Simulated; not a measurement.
Results of a calculation; reference values are marked as such.
Species: Mc. Configuration: [Rn] 5f14 6d10 7s2 7p3 (a chosen configuration; the ground configuration is not known).

Code: a radial shooting solver on a logarithmic mesh with Libxc functionals. Model: Dirac Kohn-Sham, LDA (Slater exchange, Perdew-Wang correlation), spin-unpolarised, spherical densities, finite nucleus; open shells fill j = l - 1/2 first; Fermi nuclear charge, rms radius 6.1 fm (estimated from 0.836 A^(1/3) + 0.57 fm).

Energy parts (eV):
total: -1386561.57
kinetic: 2043011.18
electron-nucleus: -3899358.24
Hartree: 489328.50
exchange-correlation: -19543.01

Orbitals (lengths in bohr, moments of r in powers of bohr):
orbital  occ.  eigenvalue (eV)   <1/r>      <r^2>  small-component weight
1s1/2       2        -205744.0   199.3  0.0001281                2.20e-01
2s1/2       2        -42368.03   54.00   0.001807                5.48e-02
2p1/2       2        -41437.36   55.23   0.001142                5.58e-02
2p3/2       4        -28803.39   29.68   0.002288                4.11e-02
3s1/2       2        -11425.61   18.74    0.01204                1.93e-02
3p1/2       2        -10938.00   18.93    0.01042                1.95e-02
3p3/2       4        -7869.222   12.14    0.01639                1.51e-02
3d3/2       4        -7072.071   12.04    0.01195                1.50e-02
3d5/2       6        -6566.343   11.10    0.01345                1.41e-02
4s1/2       2        -3308.774   7.929    0.05414                7.58e-03
4p1/2       2        -3062.773   7.899    0.05213                7.54e-03
4p3/2       4        -2180.441   5.592    0.07602                5.84e-03
4d3/2       4        -1790.538   5.427    0.07175                5.61e-03
4d5/2       6        -1652.461   5.088    0.07842                5.27e-03
4f5/2       6        -1141.471   4.880    0.06646                4.92e-03
4f7/2       8        -1100.471   4.754    0.06936                4.78e-03
5s1/2       2        -883.7715   3.671     0.2071                2.93e-03
5p1/2       2        -770.9515   3.584     0.2130                2.83e-03
5p3/2       4        -512.2161   2.687     0.3064                2.13e-03
5d3/2       4        -346.1791   2.489     0.3413                1.89e-03
5d5/2       6        -310.3112   2.347     0.3733                1.75e-03
5f5/2       6        -112.6377   1.997     0.4895                1.32e-03
5f7/2       8        -104.6847   1.945     0.5129                1.27e-03
6s1/2       2        -172.7785   1.653     0.8327                9.11e-04
6p1/2       2        -130.2260   1.548     0.9337                8.17e-04
6p3/2       4         -72.5136   1.166      1.445                5.43e-04
6d3/2       4         -22.7200  0.9171      2.321                3.44e-04
6d5/2       6         -17.7921  0.8480      2.695                2.98e-04
7s1/2       2         -16.8962  0.6230      4.921                1.58e-04
7p1/2       2          -7.5994  0.5045      7.521                1.02e-04
7p3/2       1          -2.7836  0.3335      16.67                4.21e-05

The highest occupied level is 7p3/2 at -2.784 eV. The electron density at the nucleus is 4.587e+07 e/bohr^3.

Run on one thread of a shared host, so times are rough (Arm Neoverse V2): 0.21 s of CPU time, 0.21 s wall, 15 iterations on 2440 mesh points.
